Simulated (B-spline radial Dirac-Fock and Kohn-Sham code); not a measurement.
Electron-impact ionisation of Np

System: the free neptunium atom, [Rn] 5f4 6d1 7s2.

These are calculated numbers from an atomic code on a B-spline grid; the model is the relativistic binary-encounter-Bethe (RBEB) model with Dirac-Fock orbital kinetic energies; direct ionisation only. For shells bound by less than 100 eV the term U + B of the denominator is divided by n when n is 3 or more, and by 2 for n = 1, 2 in singly charged ions. Excitation-autoionisation and multiple ionisation are left out; it is a semi-empirical estimate, least reliable for totals near the maximum.

Orbital inputs (open shells are filled statistically over j, and the NIST value is set on the highest orbital of the configuration average):

| subshell | N | B (eV) | source of B | U (eV) |
| --- | --- | --- | --- | --- |
| 1s | 2 | 118669.0 | tabulated edge | 180251.6 |
| 2s | 2 | 22427.0 | tabulated edge | 45060.6 |
| 2p1/2 | 2 | 21600.0 | tabulated edge | 44879.1 |
| 2p3/2 | 4 | 17610.0 | tabulated edge | 28183.3 |
| 3s | 2 | 5739.0 | tabulated edge | 14414.5 |
| 3p1/2 | 2 | 5366.0 | tabulated edge | 14213.7 |
| 3p3/2 | 4 | 4435.0 | tabulated edge | 10009.0 |
| 3d3/2 | 4 | 3849.0 | tabulated edge | 9783.3 |
| 3d5/2 | 6 | 3664.0 | tabulated edge | 9009.2 |
| 4s | 2 | 1501.0 | tabulated edge | 4927.0 |
| 4p1/2 | 2 | 1328.0 | tabulated edge | 4754.1 |
| 4p3/2 | 4 | 1085.0 | tabulated edge | 3509.9 |
| 4d3/2 | 4 | 816.0 | tabulated edge | 3244.8 |
| 4d5/2 | 6 | 771.0 | tabulated edge | 3010.0 |
| 4f5/2 | 6 | 414.0 | tabulated edge | 2617.2 |
| 4f7/2 | 8 | 403.0 | tabulated edge | 2537.6 |
| 5s | 2 | 338.0 | tabulated edge | 1486.7 |
| 5p1/2 | 2 | 274.0 | tabulated edge | 1361.7 |
| 5p3/2 | 4 | 206.0 | tabulated edge | 1015.3 |
| 5d3/2 | 4 | 125.2 | Dirac-Fock −ε | 802.4 |
| 5d5/2 | 6 | 116.1 | Dirac-Fock −ε | 739.8 |
| 5f5/2 | 1.71 | 10.83 | Dirac-Fock −ε | 341.9 |
| 5f7/2 | 2.29 | 9.93 | Dirac-Fock −ε | 324.7 |
| 6s | 2 | 60.49 | Dirac-Fock −ε | 346.4 |
| 6p1/2 | 2 | 38.06 | Dirac-Fock −ε | 280.2 |
| 6p3/2 | 4 | 27.52 | Dirac-Fock −ε | 190.8 |
| 6d3/2 | 0.4 | 6.54 | NIST ionisation energy + computed splitting | 66.92 |
| 6d5/2 | 0.6 | 6.27 | NIST ionisation energy | 58.73 |
| 7s | 2 | 6.27 | NIST ionisation energy | 35.50 |

Inner-shell cross sections in barn (the model is not trusted for the total of d- and f-block atoms):

```tsv
T (eV)	K	L1	L2	L3	M4	M5
5000	–	–	–	–	615	1250
10000	–	–	–	–	2170	3770
15000	–	–	–	–	2630	4440
20000	–	–	–	15.8	2730	4560
30000	–	11.1	13.5	74.6	2640	4360
50000	–	30.9	34.1	130	2310	3760
100000	–	45.4	48.7	157	1760	2840
200000	0.832	48.8	51.8	154	1340	2150
300000	1.64	49.1	51.9	149	1180	1890
1e+06	4.09	54.2	56.9	155	1030	1640
```
